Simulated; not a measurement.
Program: an electronic-structure code. Geometries: PBE0-D4/def2-TZVP. ΔE: electronic, gas phase. CCSD(T)/CBS adds triple-zeta CCSD(T) − MP2 to the extrapolated MP2 energy (def2 sets, frozen cores). This one scheme is used for every species. DFT in def2-TZVPP. B3LYP here is the variant with VWN-RPA as its local correlation; programs differ in this. One conformer a species, not always the lowest. Close contacts that the SMILES don't draw, and that count in the energies: Al···F 1.99 Å in `[F][Al]([F])[S][AlH2]`.

`CC[O][Al]([F])[F]` + `[AlH2][SH]` → `[F][Al]([F])[S][AlH2]` + `CCO`  (ligand exchange at the Al–O bond)

```tsv
level	ΔE (kJ/mol)	difference from CCSD(T)/CBS
PBE-D4	-14.3	-5.4
revPBE-D4	-9.8	-0.9
r2SCANh-D4	-13.1	-4.2
r2SCAN0-D4	-13.6	-4.7
PBE	-14.1	-5.2
B3LYP	5.0	13.9
HF/def2-SVP	0.8	9.7
CCSD(T)/def2-SVP	-14.2	-5.3
HF/def2-TZVPP	12.5	21.4
HF/def2-QZVPP	13.3	22.2
CCSD(T)/CBS	-8.9	0
```

Largest T1 diagnostic among the species: 0.012.

Leaving LDA and LC-ωPBE aside and taking each functional with its dispersion term where it has one, the values, not all of them listed here, spread over 24.2 kJ/mol, from HSE06-D4 to BLYP-D4. LDA lies −7.0 kJ/mol from PBE without D4. From BLYP to BHLYP (50 % exact exchange), in def2-TZVPP and without D4, ΔE moves by −4.8 kJ/mol.

CCSD(T)/CBS has its own doubt, a few kJ/mol and more with outer-core shells, so smaller differences from it don't rank the levels.

Wall-clock times of runs on species here (5 to 11 atoms): BLYP-D4/def2-TZVPP single point (4 runs), 1.4 to 3.6 s each; PBE0-D4/def2-TZVP vibrational analysis (4 runs), 32 s to 2.5 min each. They ran on 2 to 4 threads of Arm Neoverse V1 or Arm Neoverse V2 (where recorded). Some hosts were shared, so the times are rough. The program was a development build.
